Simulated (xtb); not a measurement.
xtb input (GFN-FF):

```bash
xtb mol.xyz --gfnff --opt tight --chrg 0 --uhf 0
```
mol.xyz:
```
3

Zn     0.00000000     0.00000000     0.00000000
Br     0.00000000     0.00000000     2.24105628
Br    -0.00000000    -0.00000000    -2.24105628
```

Output:

```
           -------------------------------------------------
          |                Calculation Setup                |
           -------------------------------------------------

          ==================== Thresholds ====================
          CN  :   150.00000
          rep :   500.00000
          disp:  2500.00000
          HB1 :   250.00000
          HB2 :   450.00000

          Pauling EN used:
          Z :30  EN :  1.65
          Z :35  EN :  2.96
          electric field strengths (au): 0.000

           -------------------------------------------------
          |           Force Field Initialization            |
           -------------------------------------------------

          distances ...
          ----------------------------------------
          generating topology and atomic info file ...
          pair mat ...
          computing topology distances matrix with Floyd-Warshall algo ...
          making topology EEQ charges ...
          #fragments for EEQ constrain: 1
          ----------------------------------------
          generating topology and atomic info file ...
          pair mat ...
          computing topology distances matrix with Floyd-Warshall algo ...
          making topology EEQ charges ...
          #fragments for EEQ constrain: 1
          rings ...
          # BATM   0
          # H in HB   0

  atom   neighbors  erfCN metchar sp-hybrid imet pi  qest     coordinates
    1  Zn      2    1.92   0.01         2    2    0   0.182    0.000000    0.000000    0.000000
    2  Br      1    0.98   0.00         0    0    0  -0.091    0.000000    0.000000    4.234983
    3  Br      1    0.98   0.00         0    0    0  -0.091   -0.000000   -0.000000   -4.234983

          #atoms :   3
          #bonds :   2
          #angl  :   1
          #tors  :   0
          #nmol  :   1
          #optfrag :   1
           -------------------------------------------------
          |                   G F N - F F                   |
          |          A general generic force-field          |
          |                  Version 1.0.3                  |
           -------------------------------------------------
          Number of HB bonds (bound hydrogen)     0
          Number of HB bonds (unbound hydrogen)   0
          Number of XB bonds                      0

 E+G (total)                   0 d,  0 h,  0 min,  0.000 sec
 distance/D3 list               ...        0 min,  0.000 sec (  1.049%)
 non bonded repulsion           ...        0 min,  0.000 sec ( 22.861%)
[...]
     iter. time                 ...        0 min,  0.000 sec
 * total energy  :    -0.1513136 Eh     change       -0.6070723E-06 Eh
   gradient norm :     0.0000011 Eh/α   predicted    -0.4062937E-06 ( -33.07%)
   displ. norm   :     0.0000114 α      lambda        0.3458812E-08
   maximum displ.:     0.0000114 α      in ANC's #3, #1, #2, ...

   *** GEOMETRY OPTIMIZATION CONVERGED AFTER 5 ITERATIONS ***

------------------------------------------------------------------------
 total energy gain   :        -0.0026759 Eh       -1.6792 kcal/mol
 total RMSD          :         0.1286360 a0        0.0681 Å
 total power (kW/mol):        -1.4051354 (step)-8737.6000 (real)
------------------------------------------------------------------------

 ANCopt (total)                0 d,  0 h,  0 min,  0.001 sec
 optimizer setup                ...        0 min,  0.000 sec ( 13.012%)
 model hessian                  ...        0 min,  0.000 sec (  3.859%)
 ANC generation                 ...        0 min,  0.000 sec ( 16.345%)
 coordinate transformation      ...        0 min,  0.000 sec (  3.619%)
 single point calculation       ...        0 min,  0.000 sec ( 11.326%)
 optimization log               ...        0 min,  0.000 sec ( 10.592%)
 hessian update                 ...        0 min,  0.000 sec (  1.081%)
 rational function              ...        0 min,  0.000 sec ( 21.087%)

================
 final structure:
================
3
 xtb: 6.7.1
Zn           0.00000000000000       -0.00000000000000        0.00000000000000
Br          -0.00000000000000        0.00000000000000        2.32442621094254
Br          -0.00000000000000       -0.00000000000000       -2.32442621094254

 Bond Distances (Angstroems)
 ---------------------------
Zn1-Br2=2.3244       Zn1-Br3=2.3244       Br2-Zn1=2.3244       Br3-Zn1=2.3244
 Br Zn Rav=2.3244 sigma=0.0000  Rmin=2.3244  Rmax=2.3244     2

 selected bond angles (degree)
 --------------------
Br3-Zn1-Br2=180.00

 selected dihedral angles (degree)
 ---------------------------------

           -------------------------------------------------
          |                Final Singlepoint                |
           -------------------------------------------------
         :::::::::::::::::::::::::::::::::::::::::::::::::::::
         ::                     SUMMARY                     ::
         :::::::::::::::::::::::::::::::::::::::::::::::::::::
         :: total energy              -0.151313608822 Eh    ::
         :: gradient norm              0.000001142804 Eh/a0 ::
         ::.................................................::
         :: bond energy               -0.153032132184 Eh    ::
         :: angle energy               0.000000000000 Eh    ::
         :: torsion energy             0.000000000000 Eh    ::
         :: repulsion energy           0.006612399555 Eh    ::
         :: electrostat energy        -0.003541766672 Eh    ::
         :: dispersion energy         -0.001352109520 Eh    ::
         :: HB energy                  0.000000000000 Eh    ::
         :: XB energy                  0.000000000000 Eh    ::
         :: bonded atm energy          0.000000000000 Eh    ::
         :: external energy            0.000000000000 Eh    ::
         :: add. restraining           0.000000000000 Eh    ::
         :: total charge              -0.000000000000 e     ::
         :::::::::::::::::::::::::::::::::::::::::::::::::::::

           -------------------------------------------------
          |                Property Printout                |
           -------------------------------------------------

molecular dipole:
                 x           y           z       tot (Debye)
 q only:        0.000       0.000      -0.000       0.000
           -------------------------------------------------
          |                Geometry Summary                 |
           -------------------------------------------------

      molecular mass/u    :      225.1848381
   center of mass at/Å    :       -0.0000000      -0.0000000       0.0000000
  moments of inertia/u·Å² :        0.8264985E-32   0.8634308E+03   0.8634308E+03
rotational constants/cm⁻¹ :        0.2039645E+34   0.1952401E-01   0.1952401E-01

 * 2 selected distances

     #   Z          #   Z                                           value/Å
     1  30 Zn       2  35 Br                                      2.3244264 (max)
     1  30 Zn       3  35 Br                                      2.3244264

 * 1 distinct bonds (by element types)

   Z      Z             #   av. dist./Å        max./Å        min./Å
  30 Zn  35 Br          2     2.3244264     2.3244264     2.3244264

optimized geometry written to: xtbopt.xyz

           -------------------------------------------------
          | TOTAL ENERGY               -0.151313608822 Eh   |
          | GRADIENT NORM               0.000001142804 Eh/α |
           -------------------------------------------------
########################################################################
[WARNING] Runtime exception occurred
-1- gfnff_setup: Could not read topology file.
########################################################################

------------------------------------------------------------------------
------------------------------------------------------------------------
 total:
 SCF:
 ANC optimizer:
Note: The following floating-point exceptions are signalling: IEEE_UNDERFLOW_FLAG IEEE_DENORMAL
normal termination of xtb
```
